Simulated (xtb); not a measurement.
Someone meant to run xtb 6.7.1 with GFN2-xTB with ALPB(water) on CH3O2 (SMILES O=C[OH2+]), charge +1, singlet, at a GFN2-xTB geometry.

Here is a job for xtb.
```
$ xtb mol.xyz --gfn 2 --chrg 1 --uhf 0 --alpb methnaol --json

# file mol.xyz
6

O      0.85180853     0.78882730     0.42093138
C      0.51609906    -0.17301969    -0.10322713
O     -0.99899517    -0.45113405    -0.17128614
H      0.99829671    -1.03383660    -0.56557384
H     -1.55883095     0.30102772     0.13733869
H     -1.35856691    -0.93061903    -0.94956388
```

What the program printed (banner, timings and long lists left out):

```
   ID    Z sym.   atoms
    1    8 O      1, 3
    2    6 C      2
    3    1 H      4-6

           -------------------------------------------------
          |                Calculation Setup                |
           -------------------------------------------------

########################################################################
[ERROR] Program stopped due to fatal error
-2- Could not setup defaults
-1- solv_model_loadInternalParam: solvent: 'methnaol' is not parametrized
########################################################################
```

**Question.** Find the mistake and give the fix.

**Answer.** The solvent name is misspelt. The program stops before any SCF cycle: `-1- solv_model_loadInternalParam: solvent: 'methnaol' is not parametrized`. Mend: a solvent from the ALPB list, here water, as intended.
```diff
-$ xtb mol.xyz --gfn 2 --chrg 1 --uhf 0 --alpb methnaol --json
+$ xtb mol.xyz --gfn 2 --chrg 1 --uhf 0 --alpb water --json
```
The mended run converges to -11.40078 Eh.
